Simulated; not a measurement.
Reaction (hydrogenolysis of a C–Zn bond): `O[SiH2][CH2][ZnH]` + H₂ → `C[SiH2]O` + `[ZnH2]`

Computed with an electronic-structure code on PBE0-D4/def2-TZVP structures; ΔE is electronic, products minus reactants. CBS: MP2 limit from def2 TZ/QZ plus the TZ coupled-cluster correction, frozen cores. This one scheme is used for every species. DFT in def2-TZVPP. B3LYP here is the variant with VWN-RPA as its local correlation; programs differ in this. Scalar relativity is left out up to krypton. Each species was taken in one conformer, which may not be the lowest.

`O[SiH2][CH2][ZnH]`:

```xyz
10

O     0.081   -0.296   -1.517
Si    0.770    0.675   -0.338
C    -0.130    0.157    1.174
Zn   -1.364   -1.217    0.485
H     0.377   -0.228   -2.426
H     2.238    0.415   -0.303
H     0.568    2.103   -0.716
H     0.527   -0.276    1.933
H    -0.693    0.972    1.635
H    -2.375   -2.306    0.073
```

H₂:

```xyz
2

H    -0.022   -0.078    0.364
H     0.022    0.078   -0.364
```

`C[SiH2]O`:

```xyz
9

C    -0.702   -0.146   -0.928
Si    0.584    0.374    0.316
O     0.209   -0.102    1.853
H    -0.439    0.227   -1.922
H    -1.685    0.252   -0.664
H    -0.781   -1.235   -0.992
H     0.676    1.853    0.384
H     1.905   -0.185   -0.094
H     0.234   -1.039    2.048
```

`[ZnH2]`:

```xyz
3

Zn    0.000    0.000    0.000
H     1.100    0.226   -1.060
H    -1.100   -0.226    1.060
```

Q: Is it downhill or uphill in electronic energy at CCSD(T)/CBS, and by how much? (An estimate is asked.)

A: the program gave: Downhill: ΔE = -5.2 kJ/mol.

Q: What do these levels give: PBE-D4, r2SCAN-D4, B3LYP-D4, ωB97X-V, ωB97M-V, B2PLYP, PBE, HF/def2-TZVPP, MP2/def2-TZVPP, SCS-MP2/def2-TZVPP, HF/def2-QZVPP, SCS-MP2/def2-QZVPP? (An estimate is asked.)

A: The calculation gave: PBE-D4 -7.8, r2SCAN-D4 -7.3, B3LYP-D4 -15.4, ωB97X-V -14.2, ωB97M-V -11.2, B2PLYP -16.1, PBE -13.6, HF/def2-TZVPP -43.0, MP2/def2-TZVPP -0.1, SCS-MP2/def2-TZVPP -9.4, HF/def2-QZVPP -43.0, SCS-MP2/def2-QZVPP -7.7 kJ/mol.

Largest T1 diagnostic among the species: 0.016.

The D4 term adds +9.5 kJ/mol with B3LYP and +5.0 kJ/mol with PBE0; it sums over pairs of atoms, weighted by their polarisabilities, and B3LYP, whose exchange is more repulsive, gets the larger term. In def2-TZVPP, CCSD(T) changes the Hartree–Fock value by +34.1 kJ/mol (the triples alone add +6.4 kJ/mol) and MP2 by +43.0 kJ/mol. From PBE to PBE0 (25 % exact exchange), in def2-TZVPP and without D4, ΔE moves by −3.1 kJ/mol.

Wall-clock times of runs on species here (2 to 10 atoms): PBE0-D4/def2-TZVPP single point (4 runs), 0.05 to 3.8 s each on 2 to 4 threads; PBE-D4/def2-TZVPP single point (4 runs), 0.1 to 4.2 s each on 2 to 4 threads; r2SCAN-D4/def2-TZVPP single point (4 runs), 0.2 to 7.5 s each on 2 to 4 threads; wB97M-V/def2-TZVPP single point (4 runs), 0.15 to 15 s each on 2 to 4 threads; PBE0-D4/def2-TZVP vibrational analysis (3 runs), 0.15 s to 2.1 min each on 2 threads; CCSD(T)/def2-TZVPP single point (2 runs), 0.1 to 56 s each on 2 threads. The processor was Arm Neoverse V1 (where recorded). Some hosts were shared, so the times are rough. The program was a development build.
